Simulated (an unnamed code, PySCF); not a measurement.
Gas-phase reaction (SMILES): C[Si](C)(C)C(F)(F)F + O (H2O) -> C[Si](C)(C)O + FC(F)F; water cleaves one Si-C bond, a model of a ligand-exchange step.

Each molecule is optimised on its own at B3LYP-D3(BJ)/def2-TZVP (unnamed code), one conformer each, not searched for the lowest. Cores are frozen in the correlated levels unless marked. Spin-orbit coupling is left out. Non-relativistic. Basis-set limits of correlation are two-point, X^-3; Hartree-Fock from the larger set. The bracket is a focal-point correction in the basis named. Thermal terms are rigid-rotor harmonic-oscillator values from B3LYP-D3(BJ) frequencies (unnamed code or PySCF) at 298.15 K and 1 atm. 1 Eh = 627.5095 kcal/mol.

```csv
species,"E, RI-MP2/CBS(aug-cc-pV(T+d)Z,aug-cc-pV(Q+d)Z)+[CCSD(T)-MP2]/aug-cc-pV(T+d)Z (unnamed code) (Eh)","E, PBE-D3(BJ)/def2-TZVPD (unnamed code + dftd3) (Eh)",H - E (Eh)
C[Si](C)(C)C(F)(F)F,-746.12913,-746.48495,0.13692
O (H2O),-76.37791,-76.38147,0.02495
C[Si](C)(C)O,-484.52427,-484.83313,0.13401
FC(F)F,-338.02586,-338.07058,0.02949
```

Task: Work out ΔE and ΔH at 298.15 K at the first level, then ΔH at the second.

Result: 
1. ΔE = [(-484.52427) + (-338.02586)] - [(-746.12913) + (-76.37791)] = -0.04309 Eh = -27.0 kcal/mol at RI-MP2/CBS(aug-cc-pV(T+d)Z,aug-cc-pV(Q+d)Z)+[CCSD(T)-MP2]/aug-cc-pV(T+d)Z.
2. The terms H - E add up to 0.00163 Eh, so ΔH = (-0.04309 + (0.00163))×627.5095 = -26.0 kcal/mol.
3. At PBE-D3(BJ)/def2-TZVPD the same steps give ΔE = -23.4 and ΔH = -22.4 kcal/mol, a shift of +3.6 from the first level.
4. These values are not checked against measurement here, since the tables used lack a sound gas-phase enthalpy of formation for at least one species.
